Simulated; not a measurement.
Mean bond length (Å) of eight compounds of closed-shell metals: PBE-D3(BJ) beside PBE0-D3(BJ), computed with an electronic-structure code for isolated molecules in the bases named; differences from unrounded values. The eight are the first of their class met in an unordered collection, after screening for sound electronic states; none was chosen by its value. Each level has its own optimised geometry.

```
molecule                                                                                                                                      basis  PBE0-D3(BJ)  PBE-D3(BJ)  difference
-----------------------------------------------------------------------------------------------------------------------------------------  --------  -----------  ----------  ----------
Al(Cl)2(SMe) (CH3AlCl2S), SMILES C[S][Al]([Cl])[Cl]                                                                                        def2-SVP        1.637       1.650       0.012
AlClH4O2SSi, SMILES [OH][Al]([S][SiH2]Cl)[OH]                                                                                              def2-SVP        1.731       1.746       0.015
Al(F)(OH)(OSiH3) (AlFH4O2Si), SMILES [SiH3][O][Al]([F])[OH]                                                                                def2-SVP        1.513       1.526       0.013
CH7AlO2Si, SMILES C[SiH2][Al]([OH])[OH]                                                                                                    def2-SVP        1.449       1.460       0.011
CHAlF4O, SMILES [OH][Al]([F])[C](F)(F)F                                                                                                    def2-SVP        1.476       1.492       0.016
H₆MgO₂Si₂, SMILES [SiH3][O][Mg][O][SiH3]                                                                                                   def2-SVP        1.586       1.598       0.012
Ga(F)2(OH)(NH3) (F₂GaH₄NO), SMILES N.[F][Ga]([OH])[F] (of its parts, which are bonded in the computed structure), neutral, multiplicity 1  def2-SVP        1.424       1.439       0.015
Ga(H)2(nPr) (C3H9Ga), SMILES CC[CH2][GaH2]                                                                                                 def2-SVP        1.325       1.334       0.009
```

PBE-D3(BJ) lies below PBE0-D3(BJ) in 0 and above it in 8 of the eight; the mean signed difference is 0.013 and the largest 0.016 Å.
